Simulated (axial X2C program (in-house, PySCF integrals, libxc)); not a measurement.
Spin–orbit effects down a group: molecules with Ra, PBE0

Computed with an in-house relativistic program for diatomic molecules, spin-free (one-electron X2C) or two-component (2c: spin–orbit coupling with atomic mean-field Coulomb and Gaunt terms, which also bring small scalar terms), in Dyall basis sets with cores contracted in-house; open shells are unrestricted.

Basis sets: H dyall-v3z, Li dyall-cv3z, Na dyall-cv3z, Ra dyall-cv3z.

| molecule | spin-free state | Re (Å) | ωe (cm⁻¹) | De (eV) | 2c state | Re 2c (Å) | ωe 2c (cm⁻¹) | De 2c (eV) |
| --- | --- | --- | --- | --- | --- | --- | --- | --- |
| RaH | M_S = 1/2, Λ = 0 | 2.327 | 1116.6 | 1.72 | Ω = 1/2 | 2.319 | 1125.2 | 1.75 |
| LiRa | M_S = 1/2, Λ = 0 | 3.885 | 155.8 | 0.30 | Ω = 1/2 | 3.863 | 158.2 | 0.31 |
| NaRa | M_S = 1/2, Λ = 0 | 4.144 | 77.8 | 0.24 | Ω = 1/2 | 4.121 | 79.4 | 0.24 |

(1) Work out the shifts from the spin-free to the two-component result.

Each entry is the lowest single determinant of a limited PBE0 search at one distance. De goes to single-determinant-based atoms at the same level (for ions the charge split of lowest energy) and is withheld (n/a) where an atom does not fit its ground term or J level. Main or longest-lived isotopes.

Answers

(1) 

| molecule | 2c state | ΔRe (Å) | Δωe (cm⁻¹) | ΔDe (eV) |
| --- | --- | --- | --- | --- |
| RaH | Ω = 1/2 | -0.008 | 8.6 | 0.03 |
| LiRa | Ω = 1/2 | -0.022 | 2.4 | 0.01 |
| NaRa | Ω = 1/2 | -0.023 | 1.6 | 0.00 |

Shifts of one unit in the last digit are rounding.

Cost: 6 timed runs behind this (inputs of 2 atoms) needed 4.9 to 13 s of wall time each (median 7.8 s), on one thread of various AMD EPYC and Arm Neoverse processors. The hosts were shared with other jobs, which can slow a run.
